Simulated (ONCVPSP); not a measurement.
# Am: ONCV pseudisation with BLYP, scalar-relativistic reference atom.

| Item | Value |
| --- | --- |
| Element | Am |
| Generator | ONCVPSP 4.0.1 |
| Type | optimised norm-conserving Vanderbilt (ONCV) |
| Functional | BLYP |
| Relativity | scalar-relativistic |
| Frozen core | [Xe] 4f14 5d10 |
| Valence charge | 17 |
| Reference configuration | 5f6.5 6s2 6p6 6d0.5 7s2 |
| Partial waves | 6s+7s: rc 1.95 bohr, ncon 4, nbas 8, qcut 5.6 1/bohr, 2 projectors; 6p: rc 2.50 bohr, ncon 4, nbas 6, qcut 5.7 1/bohr, 3 projectors, debl 1.2 Ha; 6d: rc 3.75 bohr, ncon 4, nbas 9, qcut 3.5 1/bohr, 2 projectors, debl 3.8 Ha; 5f: rc 1.85 bohr, ncon 3, nbas 8, qcut 7.5 1/bohr, 2 projectors, debl 3.1 Ha |
| Local potential | polynomial inside 1.85 bohr (lpopt 5, dvloc0 3 Ha) |
| Core correction | Teter function, fcfact 3, rcfact 1.7 |

All-electron outer shells of the reference configuration (BLYP, scalar-relativistic, ld1.x):

```json
{"shell": "5d", "level (eV)": "-113.09", "outermost node (bohr)": "0.41", "outermost maximum (bohr)": "0.75"}
{"shell": "6s", "level (eV)": "-52.24", "outermost node (bohr)": "0.73", "outermost maximum (bohr)": "1.26"}
{"shell": "6p", "level (eV)": "-23.90", "outermost node (bohr)": "0.83", "outermost maximum (bohr)": "1.52"}
{"shell": "7s", "level (eV)": "-4.08", "outermost node (bohr)": "1.65", "outermost maximum (bohr)": "3.35"}
{"shell": "5f", "level (eV)": "-4.00", "outermost node (bohr)": "0.41", "outermost maximum (bohr)": "0.95"}
{"shell": "6d", "level (eV)": "-1.52", "outermost node (bohr)": "1.00", "outermost maximum (bohr)": "2.39"}
```

(1) Estimate the cutoffs (Ha) at which the residual kinetic energy of the hardest occupied pseudo-wave falls to 1 and 0.1 mHa per electron.

(2) Does the potential have ghost states?

(3) Which valence shell sets the plane-wave cutoff?

## Answers

(1) 27 Ha and 77 Ha.

(2) No bound ghost flagged; GHOST(+) flagged for s at 232.5 eV.

(3) 5f: 27 Ha for 1 mHa per electron, against 13 Ha for 6s.

Its largest configuration-test error is -11 meV (5f7 6s2 6p6 6d0 7s2). 2 of 4 tests not solved or not reliable.

Time and hardware: the ONCVPSP run behind this took 9.1 s of wall time on one thread (processor not recorded).
